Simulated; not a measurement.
Cu(CNMe)(NH2) (C2H5CuN2). Total charge 0; triplet. Geometry r2SCAN-D4/def2-SVP, that of the neutral singlet; atoms count from 1.

Cartesian coordinates in Å:
```
Cu 0.344 -0.464 -1.587
C -0.075 0.069 0.057
N -0.328 0.404 1.159
C -0.648 0.813 2.465
H -0.639 -0.050 3.149
H -1.648 1.274 2.491
H 0.088 1.550 2.822
N 0.742 -0.984 -3.262
H 1.597 -0.674 -3.721
H 0.567 -1.937 -3.574
```

At PBE0-D4/def2-TZVP a singlet of charge 0 lies 3.33 eV below the triplet at the same geometry.

(1) Estimate the Mulliken populations from the PBE0/def2-TZVP orbitals of the program.

(2) Where does the spin sit?

(3) And the Mayer bond orders between heavy atoms (over 0.3)?

## Answers

(1) 
| atom | charge (e) | spin (α − β) | d electrons |
| --- | --- | --- | --- |
| Cu1 | 0.30 | 0.55 | 9.44 |
| C2 | -0.54 | 0.56 | – |
| N3 | -0.01 | 0.26 | – |
| C4 | -0.26 | -0.04 | – |
| H5 | 0.14 | 0.03 | – |
| H6 | 0.15 | 0.01 | – |
| H7 | 0.12 | 0.05 | – |
| N8 | -0.41 | 0.63 | – |
| H9 | 0.26 | -0.02 | – |
| H10 | 0.26 | -0.02 | – |
Mulliken values depend strongly on the basis.

(2) Summed by element: Cu 0.55, C 0.52, N 0.89, H 0.05, of 2 unpaired in all. Largest on single atoms: N8 0.63, C2 0.56, Cu1 0.55.

(3) Cu1–C2 0.91 (1.78 Å); Cu1–N8 1.14 (1.80 Å); C2–N3 2.05 (1.18 Å); N3–C4 1.00 (1.40 Å).
